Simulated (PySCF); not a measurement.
Species: C4H3N2Si (doublet state).
Atom-mapped SMILES: `[N:1]#[C:2][C:3]1[CH2:4][Si@H:5]1[C:6]#[N:7]` (hydrogens: H8, H9 on C4; H10 on Si5)

Geometry (GFN2-xTB, Å), atoms numbered from 1 in this order:
```xyz
10
C4H3N2Si angstrom
N     -2.8989    1.7064   -0.2523
C     -1.9194    1.0877   -0.2806
C     -0.7259    0.4385   -0.4074
C     -0.4620   -1.0136   -0.3299
Si     0.6815    0.1459    0.7530
C      2.3496    0.2542   -0.0462
N      3.3917    0.3140   -0.5179
H      0.1215   -1.4478   -1.1340
H     -1.2610   -1.6723   -0.0081
H      0.7318    0.1916    2.2008
```

The calculation used UKS B3LYP, pcH-1 on C H N Si, non-relativistic, mean-field spin-orbit, GIAO (PySCF 2.14.0). Isolated species at its GFN2-xTB geometry, gas phase. A GFN2-xTB geometry isn't a minimum of the functional, and hyperfine couplings can be far from their values at a DFT geometry. No stability test was run, so a lower SCF solution isn't excluded.

(1) What is the g tensor, term by term?

(2) What effective moment and Curie constant follow for a powder?

(3) How much does each term add to the isotropic shift?

(4) In a frozen sample, at which fields do the three g values resonate at 9.5, 34, 94 and 263 GHz (hyperfine left aside), and which band first spreads them over more than twice a line width of 0.3 mT?

Results:

(1) 
```tsv
Δg (ppm)	1	2	3
relativistic mass correction	-168	-168	-168
gauge correction	11	23	20
orbital Zeeman/spin–orbit	539	1043	3312
total	381	897	3164
```

So g = 2.00270, 2.00322, 2.00548 and g_iso = 2.00380; the tensor is rhombic: the two nearest values differ by 19 % of g3 − g1. 

(2) With the mean of g² = 4.0152 and S(S+1) = 0.75: μ_eff = √(⟨g²⟩S(S+1)) = 1.735 μB and χT = 0.12505·⟨g²⟩·S(S+1) = 0.377 cm³ K/mol (cgs; spin-Hamiltonian part alone).

(3) The orbital-Zeeman/spin–orbit term 1631, the mass correction -168 and the gauge correction 18 ppm, for a total of 1481 ppm. The orbital-Zeeman/spin–orbit term is the largest in size. The mass correction is the same along every axis, so the anisotropy comes from the other two: their spans along these axes are 12 (gauge) and 2773 ppm (orbital Zeeman/spin–orbit).

(4) 
| band | GHz | B(g3) mT | B(g2) mT | B(g1) mT | spread mT |
| --- | --- | --- | --- | --- | --- |
| X | 9.5 | 338.45 | 338.83 | 338.92 | 0.47 |
| Q | 34.0 | 1211.29 | 1212.66 | 1212.97 | 1.68 |
| W | 94.0 | 3348.86 | 3352.65 | 3353.51 | 4.65 |
| J | 263.0 | 9369.69 | 9380.29 | 9382.71 | 13.02 |

The spread grows in proportion to the frequency. Q band is the first where it exceeds 0.6 mT.

Largest spin populations (Mulliken): C3 (+0.70), N1 (+0.35), C2 (-0.18) and Si5 (+0.07). The angles at C3 add up to 332.4°, so it is pyramidal.

The HOMO–LUMO gaps are 4.95 eV among the α and 4.06 eV among the β orbitals.

Run time: the PySCF run behind this (10 atoms in its input) took 47 s of wall time on one thread of Arm Neoverse V1, with a peak memory of 0.73 GiB. The host was shared with other jobs, which can slow a run.
